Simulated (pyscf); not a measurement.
A first-order saddle from PySCF, ωB97X-D3(BJ)/def2-SVP:

```xyz
8

C     -0.6610     0.7457     0.1961
O     -1.7952    -0.3752    -0.0068
Al    -0.3462    -0.8970    -0.9761
H     -1.8055     0.6457     0.6391
H     -0.0824     0.6571     1.1187
H     -0.7687     1.6324    -0.4332
H      0.5262    -2.0238    -0.2934
H     -0.4619    -0.6183    -2.5272
```
Charge 0, spin multiplicity 1.

Surface: singlet, charge 0. Lowest wavenumbers (cm⁻¹): 1631i, 319, 403, 484, 531.

Q: Which two sides does it connect, and which bonds change?

A: H₃C–O–AlH₂ ⇌ HO–CH₂–AlH₂, a concerted two-bond exchange read from left to right: C–H, Al–O broken and Al–C, H–O formed. At CCSD(T)/def2-TZVPP + ΔMP2(QZVPP) it lies +79.2 kcal/mol from the left side and +47.1 kcal/mol from the right (each side as separated species at their lowest minima found). On the reactant side the descent ends at a nearly linear C–O–Al geometry (not checked to be a minimum; the lowest minimum is bent), 2.1 kcal/mol over the lowest minimum found and 76.6 kcal/mol under the saddle at ωB97X-D3(BJ). What is counted as broken (Al–O) persists as a longer contact in the product, which is a single molecule. HO–CH₂–AlH₂ is closed by a dative Al–O contact. H₃C–O–AlH₂ lies 24.5 kcal/mol over its isomer H₃C–AlH–OH (electronic energy, ωB97M-D3(BJ)). HO–CH₂–AlH₂ lies 56.8 kcal/mol over its isomer H₃C–AlH–OH (electronic energy, ωB97M-D3(BJ)). This is the saddle that the search found; another between the same sides may lie lower. The CCSD(T) − MP2 part came from the unnamed code, without density fitting, on the same reference.
